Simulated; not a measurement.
**Molecular dynamics of Cl2H2O2Si**

input.yaml

```yaml
crystal:
  periodic: [false, false, false]
  atoms:
    - { symbol: Si, position_ang: [0.29865, 0.15443, 0.580751] }
    - { symbol: O, position_ang: [-0.358186, -0.008196, -1.100983] }
    - { symbol: O, position_ang: [1.220833, -1.020389, 0.168913] }
    - { symbol: H, position_ang: [0.403141, -0.811603, -0.970575] }
    - { symbol: Cl, position_ang: [0.976457, 2.050315, 0.816246] }
    - { symbol: Cl, position_ang: [-1.290665, -0.116296, 1.828929] }
    - { symbol: H, position_ang: [-1.25023, -0.248161, -1.323182] }
basis:
  gaussian: { orbitals: def2-SVP }
hamiltonian:
  xc: hf
md:
  timestep: 0.5
  n_steps: 200
  ensemble: nve
  temperature: 300.0
  initial_velocities: maxwell_boltzmann
  seed: 10703
```

Run as:

```bash
$ dft run input.yaml --threads 2 --pin off --max-ram 3072MiB --backend cpu --events-out ev --progress --plain --runs-dir out
```

It starts at the highest image of a converged band. Of that band: Neighbouring images differ by up to 1.3 eV, so the band resolves the path poorly. A vibrational analysis at the climbing image gives one clearly imaginary mode, 1540i cm⁻¹: a first-order saddle point.

Output, in part (one step line in 3, the closing report, with atoms numbered from 0):

```
md step     0: t =     0.00 fs  T =   300.0 K  F+E_penalty+E_count = -36964.59827761 eV  E_kin = 0.193890 eV  conserved = -36964.40438762 eV  (29 SCF iters)
md step     3: t =     1.50 fs  T =   260.6 K  F+E_penalty+E_count = -36964.57203479 eV  E_kin = 0.168452 eV  conserved = -36964.40358312 eV  (25 SCF iters)
md step     6: t =     3.00 fs  T =   252.2 K  F+E_penalty+E_count = -36964.56665931 eV  E_kin = 0.163023 eV  conserved = -36964.40363584 eV  (25 SCF iters)
md step     9: t =     4.50 fs  T =   273.3 K  F+E_penalty+E_count = -36964.58072285 eV  E_kin = 0.176640 eV  conserved = -36964.40408237 eV  (24 SCF iters)
md step    12: t =     6.00 fs  T =   287.8 K  F+E_penalty+E_count = -36964.58872710 eV  E_kin = 0.186021 eV  conserved = -36964.40270568 eV  (24 SCF iters)
md step    15: t =     7.50 fs  T =   520.2 K  F+E_penalty+E_count = -36964.73838432 eV  E_kin = 0.336215 eV  conserved = -36964.40216947 eV  (25 SCF iters)
md step    18: t =     9.00 fs  T =  1179.8 K  F+E_penalty+E_count = -36965.16258035 eV  E_kin = 0.762487 eV  conserved = -36964.40009311 eV  (24 SCF iters)
md step    21: t =    10.50 fs  T =  2460.3 K  F+E_penalty+E_count = -36966.00569795 eV  E_kin = 1.590094 eV  conserved = -36964.41560413 eV  (24 SCF iters)
md step    24: t =    12.00 fs  T =  2322.6 K  F+E_penalty+E_count = -36965.89508393 eV  E_kin = 1.501067 eV  conserved = -36964.39401716 eV  (23 SCF iters)
md step    27: t =    13.50 fs  T =  3429.7 K  F+E_penalty+E_count = -36966.64673497 eV  E_kin = 2.216611 eV  conserved = -36964.43012404 eV  (22 SCF iters)
md step    30: t =    15.00 fs  T =  2795.0 K  F+E_penalty+E_count = -36966.21308503 eV  E_kin = 1.806438 eV  conserved = -36964.40664720 eV  (22 SCF iters)
md step    33: t =    16.50 fs  T =  1869.4 K  F+E_penalty+E_count = -36965.60825473 eV  E_kin = 1.208204 eV  conserved = -36964.40005078 eV  (24 SCF iters)
md step    36: t =    18.00 fs  T =  2387.8 K  F+E_penalty+E_count = -36965.94503787 eV  E_kin = 1.543258 eV  conserved = -36964.40177942 eV  (24 SCF iters)
md step    39: t =    19.50 fs  T =  3633.8 K  F+E_penalty+E_count = -36966.77768820 eV  E_kin = 2.348500 eV  conserved = -36964.42918776 eV  (24 SCF iters)
md step    42: t =    21.00 fs  T =  2169.9 K  F+E_penalty+E_count = -36965.77872240 eV  E_kin = 1.402394 eV  conserved = -36964.37632861 eV  (22 SCF iters)
md step    45: t =    22.50 fs  T =  3393.8 K  F+E_penalty+E_count = -36966.62724501 eV  E_kin = 2.193390 eV  conserved = -36964.43385486 eV  (26 SCF iters)
md step    48: t =    24.00 fs  T =  2437.6 K  F+E_penalty+E_count = -36965.97860027 eV  E_kin = 1.575419 eV  conserved = -36964.40318158 eV  (28 SCF iters)
md step    51: t =    25.50 fs  T =  1809.8 K  F+E_penalty+E_count = -36965.56771379 eV  E_kin = 1.169648 eV  conserved = -36964.39806617 eV  (39 SCF iters)
md step    54: t =    27.00 fs  T =  2916.4 K  F+E_penalty+E_count = -36966.29172207 eV  E_kin = 1.884886 eV  conserved = -36964.40683638 eV  (38 SCF iters)
md step    57: t =    28.50 fs  T =  3459.4 K  F+E_penalty+E_count = -36966.67476772 eV  E_kin = 2.235841 eV  conserved = -36964.43892709 eV  (37 SCF iters)
md step    60: t =    30.00 fs  T =  2666.8 K  F+E_penalty+E_count = -36966.12384693 eV  E_kin = 1.723548 eV  conserved = -36964.40029913 eV  (27 SCF iters)
md step    63: t =    31.50 fs  T =  3797.2 K  F+E_penalty+E_count = -36966.87450099 eV  E_kin = 2.454138 eV  conserved = -36964.42036253 eV  (27 SCF iters)
md step    66: t =    33.00 fs  T =  2498.7 K  F+E_penalty+E_count = -36966.01463861 eV  E_kin = 1.614941 eV  conserved = -36964.39969732 eV  (28 SCF iters)
md step    69: t =    34.50 fs  T =  2456.8 K  F+E_penalty+E_count = -36965.98780724 eV  E_kin = 1.587834 eV  conserved = -36964.39997304 eV  (29 SCF iters)
md step    72: t =    36.00 fs  T =  3556.8 K  F+E_penalty+E_count = -36966.72307124 eV  E_kin = 2.298770 eV  conserved = -36964.42430132 eV  (27 SCF iters)
md step    75: t =    37.50 fs  T =  1941.0 K  F+E_penalty+E_count = -36965.64154901 eV  E_kin = 1.254495 eV  conserved = -36964.38705411 eV  (28 SCF iters)
md step    78: t =    39.00 fs  T =  2954.0 K  F+E_penalty+E_count = -36966.35043854 eV  E_kin = 1.909156 eV  conserved = -36964.44128283 eV  (27 SCF iters)
md step    81: t =    40.50 fs  T =  2020.6 K  F+E_penalty+E_count = -36965.70972119 eV  E_kin = 1.305931 eV  conserved = -36964.40379030 eV  (28 SCF iters)
md step    84: t =    42.00 fs  T =  1148.3 K  F+E_penalty+E_count = -36965.13940760 eV  E_kin = 0.742171 eV  conserved = -36964.39723663 eV  (24 SCF iters)
md step    87: t =    43.50 fs  T =  2183.1 K  F+E_penalty+E_count = -36965.81835062 eV  E_kin = 1.410922 eV  conserved = -36964.40742850 eV  (29 SCF iters)
md step    90: t =    45.00 fs  T =  2580.8 K  F+E_penalty+E_count = -36966.10603884 eV  E_kin = 1.667952 eV  conserved = -36964.43808639 eV  (27 SCF iters)
md step    93: t =    46.50 fs  T =  1880.9 K  F+E_penalty+E_count = -36965.62049812 eV  E_kin = 1.215601 eV  conserved = -36964.40489715 eV  (28 SCF iters)
md step    96: t =    48.00 fs  T =  2879.5 K  F+E_penalty+E_count = -36966.27973470 eV  E_kin = 1.860989 eV  conserved = -36964.41874596 eV  (27 SCF iters)
md step    99: t =    49.50 fs  T =  1590.5 K  F+E_penalty+E_count = -36965.42742875 eV  E_kin = 1.027950 eV  conserved = -36964.39947906 eV  (25 SCF iters)
md step   102: t =    51.00 fs  T =  1587.9 K  F+E_penalty+E_count = -36965.42642810 eV  E_kin = 1.026258 eV  conserved = -36964.40017035 eV  (28 SCF iters)
md step   105: t =    52.50 fs  T =  2764.6 K  F+E_penalty+E_count = -36966.20485057 eV  E_kin = 1.786786 eV  conserved = -36964.41806437 eV  (29 SCF iters)
md step   108: t =    54.00 fs  T =  1872.4 K  F+E_penalty+E_count = -36965.61377449 eV  E_kin = 1.210147 eV  conserved = -36964.40362742 eV  (28 SCF iters)
md step   111: t =    55.50 fs  T =  2543.4 K  F+E_penalty+E_count = -36966.07721546 eV  E_kin = 1.643771 eV  conserved = -36964.43344450 eV  (28 SCF iters)
md step   114: t =    57.00 fs  T =  2270.2 K  F+E_penalty+E_count = -36965.87498772 eV  E_kin = 1.467234 eV  conserved = -36964.40775381 eV  (29 SCF iters)
md step   117: t =    58.50 fs  T =  1284.8 K  F+E_penalty+E_count = -36965.22946070 eV  E_kin = 0.830378 eV  conserved = -36964.39908307 eV  (30 SCF iters)
md step   120: t =    60.00 fs  T =  1786.5 K  F+E_penalty+E_count = -36965.55668007 eV  E_kin = 1.154631 eV  conserved = -36964.40204877 eV  (31 SCF iters)
md step   123: t =    61.50 fs  T =  2988.0 K  F+E_penalty+E_count = -36966.35550970 eV  E_kin = 1.931120 eV  conserved = -36964.42438946 eV  (29 SCF iters)
md step   126: t =    63.00 fs  T =  1708.3 K  F+E_penalty+E_count = -36965.48924632 eV  E_kin = 1.104069 eV  conserved = -36964.38517700 eV  (27 SCF iters)
md step   129: t =    64.50 fs  T =  2927.2 K  F+E_penalty+E_count = -36966.32715022 eV  E_kin = 1.891873 eV  conserved = -36964.43527755 eV  (27 SCF iters)
md step   132: t =    66.00 fs  T =  2300.3 K  F+E_penalty+E_count = -36965.89160044 eV  E_kin = 1.486674 eV  conserved = -36964.40492595 eV  (27 SCF iters)
md step   135: t =    67.50 fs  T =  1517.6 K  F+E_penalty+E_count = -36965.38065552 eV  E_kin = 0.980806 eV  conserved = -36964.39984969 eV  (28 SCF iters)
md step   138: t =    69.00 fs  T =  2113.0 K  F+E_penalty+E_count = -36965.76833563 eV  E_kin = 1.365660 eV  conserved = -36964.40267591 eV  (28 SCF iters)
md step   141: t =    70.50 fs  T =  3096.8 K  F+E_penalty+E_count = -36966.43246541 eV  E_kin = 2.001433 eV  conserved = -36964.43103206 eV  (26 SCF iters)
md step   144: t =    72.00 fs  T =  1796.7 K  F+E_penalty+E_count = -36965.53661138 eV  E_kin = 1.161227 eV  conserved = -36964.37538402 eV  (26 SCF iters)
md step   147: t =    73.50 fs  T =  3348.6 K  F+E_penalty+E_count = -36966.59450211 eV  E_kin = 2.164194 eV  conserved = -36964.43030791 eV  (26 SCF iters)
md step   150: t =    75.00 fs  T =  2520.4 K  F+E_penalty+E_count = -36966.03105955 eV  E_kin = 1.628906 eV  conserved = -36964.40215323 eV  (27 SCF iters)
md step   153: t =    76.50 fs  T =  2275.4 K  F+E_penalty+E_count = -36965.86994057 eV  E_kin = 1.470563 eV  conserved = -36964.39937784 eV  (30 SCF iters)
md step   156: t =    78.00 fs  T =  3520.4 K  F+E_penalty+E_count = -36966.68334147 eV  E_kin = 2.275216 eV  conserved = -36964.40812522 eV  (26 SCF iters)
md step   159: t =    79.50 fs  T =  3916.7 K  F+E_penalty+E_count = -36966.96714627 eV  E_kin = 2.531385 eV  conserved = -36964.43576170 eV  (26 SCF iters)
md step   162: t =    81.00 fs  T =  3294.2 K  F+E_penalty+E_count = -36966.53720636 eV  E_kin = 2.129041 eV  conserved = -36964.40816513 eV  (28 SCF iters)
md step   165: t =    82.50 fs  T =  4023.2 K  F+E_penalty+E_count = -36967.01724468 eV  E_kin = 2.600175 eV  conserved = -36964.41706943 eV  (37 SCF iters)
md step   168: t =    84.00 fs  T =  2692.4 K  F+E_penalty+E_count = -36966.14068310 eV  E_kin = 1.740119 eV  conserved = -36964.40056453 eV  (38 SCF iters)
md step   171: t =    85.50 fs  T =  2502.9 K  F+E_penalty+E_count = -36966.01705399 eV  E_kin = 1.617593 eV  conserved = -36964.39946106 eV  (39 SCF iters)
md step   174: t =    87.00 fs  T =  3573.3 K  F+E_penalty+E_count = -36966.72727142 eV  E_kin = 2.309454 eV  conserved = -36964.41781726 eV  (37 SCF iters)
md step   177: t =    88.50 fs  T =  2600.0 K  F+E_penalty+E_count = -36966.08499965 eV  E_kin = 1.680394 eV  conserved = -36964.40460585 eV  (37 SCF iters)
md step   180: t =    90.00 fs  T =  3136.0 K  F+E_penalty+E_count = -36966.45922677 eV  E_kin = 2.026784 eV  conserved = -36964.43244230 eV  (37 SCF iters)
md step   183: t =    91.50 fs  T =  2890.8 K  F+E_penalty+E_count = -36966.27685644 eV  E_kin = 1.868329 eV  conserved = -36964.40852752 eV  (37 SCF iters)
md step   186: t =    93.00 fs  T =  1791.0 K  F+E_penalty+E_count = -36965.55700192 eV  E_kin = 1.157494 eV  conserved = -36964.39950828 eV  (40 SCF iters)
md step   189: t =    94.50 fs  T =  2080.6 K  F+E_penalty+E_count = -36965.74615189 eV  E_kin = 1.344666 eV  conserved = -36964.40148589 eV  (31 SCF iters)
md step   192: t =    96.00 fs  T =  3099.1 K  F+E_penalty+E_count = -36966.42857682 eV  E_kin = 2.002950 eV  conserved = -36964.42562716 eV  (29 SCF iters)
md step   195: t =    97.50 fs  T =  1588.2 K  F+E_penalty+E_count = -36965.40885073 eV  E_kin = 1.026479 eV  conserved = -36964.38237172 eV  (28 SCF iters)
md step   198: t =    99.00 fs  T =  2710.3 K  F+E_penalty+E_count = -36966.18608043 eV  E_kin = 1.751682 eV  conserved = -36964.43439880 eV  (38 SCF iters)
md step   200: t =   100.00 fs  T =  2398.4 K  F+E_penalty+E_count = -36965.96284095 eV  E_kin = 1.550075 eV  conserved = -36964.41276590 eV  (60 SCF iters)
Total energy: -36965.96284095 eV, -1358.4740779755 hartree
Atom 0 at     0.145857     0.230353     0.521838 Å, force    -0.616715    -0.273101    -3.184002 eV/Å
Atom 1 at    -0.515502     0.194820    -1.038897 Å, force     0.109705     0.561594     1.924067 eV/Å
Atom 2 at     1.278410    -0.961725     0.244064 Å, force     1.944533     0.501976     5.490207 eV/Å
Atom 3 at     1.863191    -1.101100     1.104140 Å, force    -2.055142     0.176308    -3.745816 eV/Å
Atom 4 at     1.226804     2.184538     0.660350 Å, force    -1.667236    -2.488642     0.545451 eV/Å
Atom 5 at    -1.451916    -0.419843     1.921125 Å, force     2.396936     1.331316    -1.523967 eV/Å
Atom 6 at    -0.003459    -0.272524    -1.694435 Å, force    -0.112082     0.190549     0.494059 eV/Å
Dipole moment:     0.405023    -0.276519     0.215173 e Å
```

The run went to its last step. The conserved energy wandered by up to 5.3 meV per atom (net -1.2 meV per atom), which is poor conservation. The kinetic energy rose, since the run started high on the potential surface and went downhill. A run of 0.1 ps of so small a system gives no equilibrium averages. The orbitals stay closed-shell, which can raise the energy where a bond breaks towards radicals; this wasn't checked here.

Between its relaxed ends the band would form O2–H4 and break O3–H4. These pairs go: O2–H4 1.11 → 3.45 Å, O3–H4 1.42 → 1.05 Å. In the last frame they stand as before the step (other bonds may differ from the relaxed reactants and products). It ends as one piece, Cl2H2O2Si. Pairs count as bonded within 1.25 times the sum of covalent radii (0.12 Å more for H–H).

Last frame:

```xyz
7
Properties=species:S:1:pos:R:3
Si 0.146 0.230 0.522
O -0.515 0.195 -1.039
O 1.278 -0.962 0.244
H 1.863 -1.101 1.104
Cl 1.227 2.184 0.660
Cl -1.452 -0.420 1.921
H -0.004 -0.273 -1.694
```

Time of the run: 2.9 min on 2 threads of Intel(R) Xeon(R) Platinum 8488C (Sapphire Rapids), on a shared host, peak memory 0.2 GiB.
